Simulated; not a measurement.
Valence configurations of the californium ion Cf+ (all share [Rn]). All-electron calculation, scalar-relativistic Kohn-Sham, PBEsol, spin-polarised, spherical densities, point nucleus; open shells are filled with parallel spins first (spin-orbit coupling, left out, can overturn this in heavy ions). Program: a radial shooting solver on a logarithmic mesh with Libxc functionals. Energies are relative to 5f10 7s1; eigenvalues in eV for spin up.

| valence | E (eV) | moment (Bohr magnetons) | e(5f) | e(6d) | e(7p) | e(7s) |
|---|---|---|---|---|---|---|
| 5f10 7s1 | 0.000 | 5 | -11.638 | - | - | -9.801 |
| 5f11 | 1.642 | 3 | -6.681 | - | - | - |
| 5f10 7s0.5 7p0.5 | 2.222 | 5 | -12.482 | - | -5.837 | -10.268 |
| 5f9 7s2 | 2.309 | 5 | -17.487 | - | - | -10.972 |
| 5f9 6d1 7s1 | 3.549 | 7 | -16.026 | -8.401 | - | -10.804 |
| 5f10 7p1 | 4.419 | 5 | -13.305 | - | -6.299 | - |
| 5f9 7s1 7p1 | 6.438 | 7 | -19.010 | - | -7.142 | -12.374 |
| 5f9 6d1 7p1 | 8.516 | 7 | -17.648 | -9.538 | -6.727 | - |
| 5f8 6d1 7s2 | 9.164 | 7 | -22.187 | -10.453 | - | -11.889 |
| 5f8 7s1 7p2 | 18.057 | 9 | -26.765 | - | -8.589 | -14.673 |

NIST lists [Rn] 5f10 7s1 as the ground configuration; this level of theory agrees among the configurations tried. The energies are those of spherical high-spin densities, not of single terms.

Time and hardware: 10 timed runs behind this took 0.4 to 0.43 s of wall time each (median 0.41 s), on one thread of Arm Neoverse V2. The hosts were shared with other jobs.
